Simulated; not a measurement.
These are the eigenvalues of the occupied orbitals of an atom or ion with whole-number occupations (hartree). All-electron calculation, scalar-relativistic Kohn-Sham, PBE, spin-polarised, spherical densities, finite nucleus; Fermi nuclear charge, rms radius of each element as measured or else 0.836 A^(1/3) + 0.57 fm. Program: a radial shooting solver on a logarithmic mesh with Libxc functionals.

| orbital | eigenvalue |
|---|---|
| 1s down | -6896.553 |
| 1s up | -6896.553 |
| 2s up | -1402.809 |
| 2s down | -1402.806 |
| 2p up | -1062.703 |
| 2p down | -1062.700 |
| 3s up | -379.7206 |
| 3s down | -379.7099 |
| 3p up | -288.8556 |
| 3p down | -288.8436 |
| 3d up | -232.5525 |
| 3d down | -232.5418 |
| 4s up | -112.4444 |
| 4s down | -112.4359 |
| 4p up | -83.02307 |
| 4p down | -83.01622 |
| 4d up | -61.59101 |
| 4d down | -61.58304 |
| 4f up | -41.54676 |
| 4f down | -41.53528 |
| 5s up | -33.60651 |
| 5s down | -33.57608 |
| 5p up | -23.82458 |
| 5p down | -23.78901 |
| 5d up | -16.02956 |
| 5d down | -15.99214 |
| 6s up | -10.97322 |
| 6s down | -10.93061 |
| 5f up | -8.84315 |
| 5f down | -8.80330 |
| 6p up | -8.15617 |
| 6p down | -8.10689 |
| 6d up | -5.81803 |

Which element is it, and in what charge state? The configuration may be excited. Open shells, if any, are filled with parallel spins first.

Answer. Z = 111, roentgenium, charge +11: Rg11+ in [Rn] 5f13 6d1. The list shows which subshells hold electrons but not how many an open one holds; the 1s level, -6896.6 hartree, gives Z - s = 117.4 by -(Z - s)^2/2, which with screening and relativity narrows Z to a few neighbours, and the depths of the outer levels then fix element, charge and occupations together.

The run behind this took 0.4 s of wall time on one thread (processor not recorded).
